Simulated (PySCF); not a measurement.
A PySCF script (with the pyscf-properties extension) for the NMR shieldings of `O=CC(C#[C][GeH2][GeH2][CH3])=O`, C₅H₈Ge₂O₂, on a GFN2-xTB geometry:

```python
import basis_set_exchange as bse
import numpy as np
from pyscf import gto, dft
from pyscf.prop import nmr

atoms = """
C    -1.761487    1.463301    0.431752
Ge   -2.381867   -0.202893   -0.404742
Ge   -0.979958   -2.049944    0.215155
C     0.813646   -1.473749   -0.089547
C     1.871896   -0.933268   -0.331906
C     3.058269   -0.196552   -0.604329
O     4.139998   -0.637626   -0.915605
C     2.841549    1.317243   -0.480569
O     1.788243    1.841563   -0.257489
H    -1.822926    1.388586    1.515325
H    -2.366948    2.307424    0.112761
H    -0.725778    1.658367    0.162358
H    -2.392953   -0.081526   -1.908635
H    -3.817396   -0.490538   -0.032518
H    -1.082730   -3.346784   -0.544412
H    -0.965145   -2.437805    1.672575
H     3.776588    1.886232   -0.633292
"""
names = dict.fromkeys(["C", "Ge", "O", "H"], "pcSseg-1")
basis = {el: gto.basis.parse(bse.get_basis(n, elements=[el], fmt="nwchem")) for el, n in names.items()}
mol = gto.M(atom=atoms, basis=basis, charge=0, verbose=0)
mf = dft.RKS(mol, xc="PBE0")
mf.grids.level = 2
mf.grids.alignment = dft.numint.BLKSIZE   # the property module wants whole blocks of grid points
mf.conv_tol = 1e-9
mf.kernel()

calc = nmr.RKS(mf)   # GIAO
C = mf.mo_coeff
Co = C[:, mf.mo_occ > 0]
resp = mf.gen_response(singlet=True, hermi=2)
def vind(x):   # induced exchange potential for any number of trial vectors
    d = np.einsum("pi,xij,qj->xpq", C, 2 * x.reshape(-1, C.shape[1], Co.shape[1]), Co, optimize=True)
    return np.einsum("xpq,pi,qj->xij", resp(d - d.transpose(0, 2, 1)), C, Co, optimize=True).ravel()
mo1, _ = nmr.rhf.solve_mo1(calc, with_cphf=vind)
sigma = calc.kernel(mo1)
for i, s in enumerate(sigma):   # ppm
    w = np.linalg.eigvalsh((s + s.T) / 2)
    print("%2d %-2s iso %8.1f  s11 %8.1f  s22 %8.1f  s33 %8.1f" % (i, mol.atom_pure_symbol(i), w.mean(), *w))
```

Problem. What does it print?

Solution. 
```
 0 C  iso    194.4  s11    191.0  s22    194.2  s33    198.0
 1 Ge iso   1562.2  s11   1488.1  s22   1523.5  s33   1675.1
 2 Ge iso   1611.5  s11   1547.9  s22   1624.2  s33   1662.3
 3 C  iso     64.1  s11    -16.2  s22      6.5  s33    201.9
 4 C  iso     76.3  s11    -21.9  s22    -13.3  s33    264.0
 5 C  iso      8.0  s11    -91.1  s22     30.2  s33     84.9
 6 O  iso   -353.1  s11   -921.0  s22   -511.2  s33    372.8
 7 C  iso     -8.9  s11    -99.5  s22     -1.5  s33     74.3
 8 O  iso   -367.4  s11  -1011.5  s22   -465.6  s33    374.8
 9 H  iso     31.2  s11     25.8  s22     28.5  s33     39.4
10 H  iso     31.0  s11     25.1  s22     27.3  s33     40.6
11 H  iso     29.7  s11     22.6  s22     28.1  s33     38.5
12 H  iso     27.7  s11     21.1  s22     22.5  s33     39.7
13 H  iso     27.8  s11     20.8  s22     22.3  s33     40.2
14 H  iso     27.4  s11     20.0  s22     22.0  s33     40.1
15 H  iso     27.4  s11     20.9  s22     22.0  s33     39.3
16 H  iso     22.6  s11     21.6  s22     22.5  s33     23.7
```

These numbers come from an equivalent density-fitted implementation of the same equations, which agrees with the script to about 0.01 ppm for H and up to a few tenths of a ppm for heavy atoms, so last digits may differ.

Relativistic effects, spin–orbit coupling among them, are left out; they matter for Ge and for the light atoms bonded to it.

Size and cost of the density-fitted run: 241 basis functions, 2.9 min wall time on 1 thread of an Intel Xeon, shared host; peak memory 1.1 GiB.
